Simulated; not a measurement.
Reactions of C2H4AlFO (`[OH][AlH][CH]=CF`).

Isolated molecules relaxed with PBE0-D4/def2-TZVP; ΔE leaves out vibrations. CCSD(T)/CBS is the MP2 limit (def2-TZVPP, def2-QZVPP) plus CCSD(T) − MP2 in def2-TZVPP, frozen cores. This one scheme is used for every species. Double bonds are as drawn, so ΔE can hold a change between cis and trans. DFT in def2-TZVPP. Elements past krypton have def2 core potentials. For Br, I, Se outer-core shells are correlated without core-valence functions, which leaves a few kJ/mol of doubt a bond. Scalar relativity is left out up to krypton. Each species was taken in one conformer, which may not be the lowest. Close contacts that the SMILES don't draw, and that count in the energies: Se···Al 2.72 Å in `[OH][AlH][CH2][SeH]`.

```json
{"reaction": "`[OH][AlH]/[CH]=C/F` + `[F][ZnH]` → `[OH][AlH][Zn][F]` + `C=CF`", "B2PLYP (kJ/mol)": "-17", "CCSD(T)/CBS(def2) (kJ/mol)": "-19"}
{"reaction": "`[OH][AlH]/[CH]=C/F` + NH₃ → `[NH2][AlH][OH]` + `C=CF`", "B2PLYP (kJ/mol)": "-70", "CCSD(T)/CBS(def2) (kJ/mol)": "-68"}
{"reaction": "`[OH][AlH]/[CH]=C/F` + `N[SiH3]` → `[OH][AlH][NH][SiH3]` + `C=CF`", "B2PLYP (kJ/mol)": "-79", "CCSD(T)/CBS(def2) (kJ/mol)": "-80"}
{"reaction": "`[OH][AlH]/[CH]=C/F` + CH₄ → `[CH3][AlH][OH]` + `C=CF`", "B2PLYP (kJ/mol)": "30", "CCSD(T)/CBS(def2) (kJ/mol)": "29"}
{"reaction": "`[OH][AlH]/[CH]=C/F` + HBr → `F/C=C/Br` + `[OH][AlH2]`", "B2PLYP (kJ/mol)": "92", "CCSD(T)/CBS(def2) (kJ/mol)": "94"}
{"reaction": "`[OH][AlH]/[CH]=C/F` + HI → `[OH][AlH][I]` + `C=CF`", "B2PLYP (kJ/mol)": "-133", "CCSD(T)/CBS(def2) (kJ/mol)": "-136"}
{"reaction": "`[OH][AlH]/[CH]=C/F` + HCl → `[OH][AlH][Cl]` + `C=CF`", "B2PLYP (kJ/mol)": "-147", "CCSD(T)/CBS(def2) (kJ/mol)": "-145"}
{"reaction": "`[OH][AlH]/[CH]=C/F` + `NC[SeH]` → `[OH][AlH][CH2][SeH]` + `N/C=C\\F`", "B2PLYP (kJ/mol)": "-15", "CCSD(T)/CBS(def2) (kJ/mol)": "-17"}
```

Largest T1 diagnostic: 0.018, for `[F][ZnH]`.

Wall-clock times of runs on species here (2 to 10 atoms): PBE0-D4/def2-TZVPP single point (20 runs), 0.2 to 3.8 s each; PBE0-D4/def2-TZVP relaxation (20 runs), 0.65 to 54 s each; CCSD(T)/def2-TZVPP single point (18 runs), 0.25 s to 2.3 min each; PBE0-D4/def2-TZVP vibrational analysis (20 runs), 1.5 s to 2.4 min each. They ran on 2 to 4 threads of various AMD EPYC, Arm Neoverse and Intel Xeon processors (where recorded). Some hosts were shared with other jobs. The program was a development build.
